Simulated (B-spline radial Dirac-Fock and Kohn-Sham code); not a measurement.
**Electron momentum distribution of Hs: Compton profiles**

System: atomic hassium, configuration [Rn] 5f14 6d8 (not the ground configuration).

Model: the impulse approximation on Dirac-Fock orbitals of the configuration average with a finite nucleus. Program: an atomic code on a B-spline grid. pz is in atomic units of momentum; subshell profiles are per electron, for a selection of subshells; open shells are spread over both j values by their weights.

| pz | J total | J 3s1/2 | J 3d5/2 | J 4f7/2 | J 6d5/2 |
| --- | --- | --- | --- | --- | --- |
| 0 | 11.37 | 0.0455 | 0.0207 | 0.0361 | 0.407 |
| 0.2 | 11.34 | 0.0455 | 0.0207 | 0.0361 | 0.407 |
| 0.29 | 11.30 | 0.0454 | 0.0207 | 0.0361 | 0.405 |
| 0.42 | 11.17 | 0.0454 | 0.0207 | 0.0361 | 0.396 |
| 0.59 | 10.80 | 0.0453 | 0.0207 | 0.0361 | 0.364 |
| 0.85 | 9.879 | 0.0451 | 0.0207 | 0.0361 | 0.283 |
| 1.2 | 8.407 | 0.0448 | 0.0207 | 0.0361 | 0.171 |
| 1.7 | 6.720 | 0.0442 | 0.0207 | 0.0361 | 0.0668 |
| 2.5 | 5.327 | 0.0427 | 0.0207 | 0.0361 | 0.0116 |
| 3.5 | 4.309 | 0.0402 | 0.0207 | 0.0360 | 0.00450 |
| 5 | 2.929 | 0.0353 | 0.0207 | 0.0357 | 0.00332 |
| 7.2 | 1.871 | 0.0271 | 0.0206 | 0.0335 | 0.000688 |
| 10 | 1.300 | 0.0171 | 0.0200 | 0.0268 | 0.000371 |
| 15 | 0.6948 | 0.00635 | 0.0172 | 0.0125 | 0.000131 |
| 21 | 0.3680 | 0.00346 | 0.0116 | 0.00369 | 3.18e-05 |
| 30 | 0.1693 | 0.00310 | 0.00480 | 0.000540 | 2.52e-05 |
| 43 | 0.07008 | 0.00120 | 0.00106 | 4.17e-05 | 7.30e-06 |
| 61 | 0.02746 | 0.000183 | 0.000140 | 2.11e-06 | < 1e-6 |
| 87 | 0.01066 | 0.000100 | 1.16e-05 | < 1e-6 | < 1e-6 |

J(0) = 11.37. The 6d5/2 subshell gives the largest part, 17 %.

Mean momentum ⟨p⟩ by subshell (a.u.): 1s1/2 159, 2s1/2 56.1, 2p1/2 71.7, 2p3/2 50.1, 3s1/2 26.6, 3p1/2 31.5, 3p3/2 25.1, 3d3/2 30.1, 3d5/2 28.6, 4s1/2 14.3, 4p1/2 16.2, 4p3/2 13.6, 4d3/2 15.4, 4d5/2 14.7, 4f5/2 16.5, 4f7/2 16.2, 5s1/2 7.61, 5p1/2 8.25, 5p3/2 7.01, 5d3/2 7.34, 5d5/2 7.01, 5f5/2 6.48, 5f7/2 6.31, 6s1/2 3.40, 6p1/2 3.49, 6p3/2 2.72, 6d3/2 2.05, 6d5/2 1.82.

Values without a named source are computed, but for edge energies of neutral atoms, which are taken from tables.
